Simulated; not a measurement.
Species: BGeH3Cl, charge 0, doublet. BGeH3Cl (SMILES Cl[B][GeH3], doublet).
B3LYP-D3(BJ)/def2-TZVP minimum from the program:
```xyz
6

B     -1.0022     0.2546    -0.1439
Cl    -1.0795     1.3184    -1.4889
Ge     0.6333    -0.6550     0.7222
H      0.6946    -0.2282     2.1992
H      0.4186    -2.1778     0.6730
H      1.9814    -0.3182     0.0482
```
Charge 0, spin multiplicity 2.

Total energies in hartree. Radicals and triplets start from unrestricted determinants; spin-orbit coupling is neglected. Cores are frozen in correlated methods (noble-gas shells, and filled d and f shells in the p block). No relativity. Where a partner has so few electrons that a lower coupled-cluster level is exact, that level stands in.

| species | HF/def2-TZVPP | CCSD(T)/def2-TZVPP | HF/def2-QZVPP | CCSD(T)/def2-QZVPP | CCSD(T)/def2-SVP | CCSDT(Q)/def2-SVP |
|---|---|---|---|---|---|---|
| 1: BGeH3Cl (SMILES Cl[B][GeH3], doublet) | -2561.28062 | -2561.72723 | -2561.33635 | -2561.81372 | -2561.17641 | -2561.17826 |
| 2: B (doublet) | -24.53233 | -24.59791 | -24.53309 | -24.60074 | -24.55830 | -24.55864 |
| 3: Cl (doublet) | -459.47685 | -459.66464 | -459.48954 | -459.69535 | -459.44599 | -459.44629 |
| 4: Ge (triplet) | -2075.32100 | -2075.38759 | -2075.36298 | -2075.43218 | -2075.11580 | -2075.11612 |
| 5: H (doublet) | -0.49981 | -0.49981 | -0.49998 | -0.49998 | -0.49928 | -0.49928 |

Problem. Work out the atomisation energy (electronic, to ground-state atoms) in kJ/mol: take Hartree-Fock from def2-QZVPP, extrapolate the CCSD(T) correlation energy as X^-3 (X = 3, 4), and add CCSDT(Q) - CCSD(T) in def2-SVP. 1 hartree = 2625.5 kJ/mol.

Solution. 
Species 1: correlation (64·(-0.47737) - 27·(-0.44661))/37 = -0.49982; step -0.00185; E1 = -2561.33635 + (-0.49982) + (-0.00185) = -2561.83802
Species 2: correlation (64·(-0.06765) - 27·(-0.06558))/37 = -0.06916; step -0.00034; E2 = -24.53309 + (-0.06916) + (-0.00034) = -24.60259
Species 3: correlation (64·(-0.20581) - 27·(-0.18779))/37 = -0.21896; step -0.00030; E3 = -459.48954 + (-0.21896) + (-0.00030) = -459.70880
Species 4: correlation (64·(-0.06920) - 27·(-0.06659))/37 = -0.07110; step -0.00032; E4 = -2075.36298 + (-0.07110) + (-0.00032) = -2075.43440
Species 5: correlation (64·(0.00000) - 27·(0.00000))/37 = 0.00000; step +0.00000; E5 = -0.49998 + (0.00000) + (+0.00000) = -0.49998
-1·E1 +1·E2 +1·E3 +1·E4 +3·E5 = 0.59229 hartree = 1555.1 kJ/mol.
